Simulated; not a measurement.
Species: Fm+. Configuration: [Rn] 5f11 7s2 (not the ground configuration).

Method: scalar-relativistic Kohn-Sham, PBEsol, spin-polarised, spherical densities, finite nucleus; open shells are filled with parallel spins first (spin-orbit coupling, left out, can overturn this in heavy ions); Fermi nuclear charge, rms radius 5.89 fm (estimated from 0.836 A^(1/3) + 0.57 fm); computed with a radial shooting solver on a logarithmic mesh with Libxc functionals.

Energy parts (hartree):
part                       energy
total                 -34684.3549
kinetic                42371.5622
electron-nucleus      -89228.9828
Hartree                12715.0137
exchange-correlation    -541.9480

Orbitals (lengths in bohr, moments of r in powers of bohr; <r^-3> diverges for s and p1/2):
| orbital | occ. | eigenvalue (hartree) | <r^2> | <r^-3> | <r> |
|---|---|---|---|---|---|
| 1s up | 1 | -5237.821 | 0.0002051 | - | 0.01200 |
| 1s down | 1 | -5237.821 | 0.0002051 | - | 0.01200 |
| 2s up | 1 | -1012.574 | 0.003028 | - | 0.05033 |
| 2s down | 1 | -1012.573 | 0.003028 | - | 0.05033 |
| 2p up | 3 | -814.2467 | 0.002845 | 68300 | 0.04812 |
| 2p down | 3 | -814.2460 | 0.002845 | 68300 | 0.04812 |
| 3s up | 1 | -262.6516 | 0.01944 | - | 0.1302 |
| 3s down | 1 | -262.6355 | 0.01944 | - | 0.1302 |
| 3p up | 3 | -208.6283 | 0.02162 | 17120 | 0.1364 |
| 3p down | 3 | -208.6112 | 0.02162 | 17130 | 0.1364 |
| 3d up | 5 | -167.5972 | 0.01815 | 1750 | 0.1247 |
| 3d down | 5 | -167.5835 | 0.01815 | 1750 | 0.1247 |
| 4s up | 1 | -70.36522 | 0.08813 | - | 0.2795 |
| 4s down | 1 | -70.35443 | 0.08813 | - | 0.2795 |
| 4p up | 3 | -52.77639 | 0.1054 | 4706 | 0.3048 |
| 4p down | 3 | -52.76702 | 0.1054 | 4705 | 0.3048 |
| 4d up | 5 | -37.14954 | 0.1140 | 445.4 | 0.3150 |
| 4d down | 5 | -37.13907 | 0.1140 | 445.4 | 0.3149 |
| 4f up | 7 | -21.34378 | 0.1078 | 102.8 | 0.3047 |
| 4f down | 7 | -21.32790 | 0.1077 | 102.8 | 0.3047 |
| 5s up | 1 | -16.55088 | 0.3591 | - | 0.5668 |
| 5s down | 1 | -16.50272 | 0.3585 | - | 0.5663 |
| 5p up | 3 | -10.90483 | 0.4641 | 1217 | 0.6431 |
| 5p down | 3 | -10.84464 | 0.4632 | 1222 | 0.6425 |
| 5d up | 5 | -5.55143 | 0.6251 | 96.90 | 0.7421 |
| 5d down | 5 | -5.48291 | 0.6244 | 97.23 | 0.7415 |
| 5f up | 7 | -0.68400 | 1.381 | 12.02 | 1.065 |
| 5f down | 4 | -0.61913 | 1.426 | 11.87 | 1.079 |
| 6s up | 1 | -2.68000 | 1.712 | - | 1.238 |
| 6s down | 1 | -2.62224 | 1.727 | - | 1.243 |
| 6p up | 3 | -1.35000 | 2.744 | 189.6 | 1.561 |
| 6p down | 3 | -1.31022 | 2.794 | 184.7 | 1.574 |
| 7s up | 1 | -0.41022 | 12.00 | - | 3.273 |
| 7s down | 1 | -0.40436 | 12.23 | - | 3.305 |

The highest occupied level is 7s down at -11.003 eV. Summed over all electrons, <r^2> = 73.24 bohr^2, which gives a Langevin (diamagnetic) susceptibility term of -58 x 10^-6 cm^3/mol. The density falls to 0.001 e/bohr^3 at r = 4.65 bohr. The spin density at the nucleus is 0.44 e/bohr^3 (1s 0.03, 2s -2.60, 3s -15.10, 4s 12.97, 5s -48.62, 6s 43.44, 7s 10.30). Spin moment in Bohr magnetons: 3. The electron density at the nucleus is 1.366e+07 e/bohr^3 (large components only).

The run behind this took 0.36 s of wall time on one thread (processor not recorded).
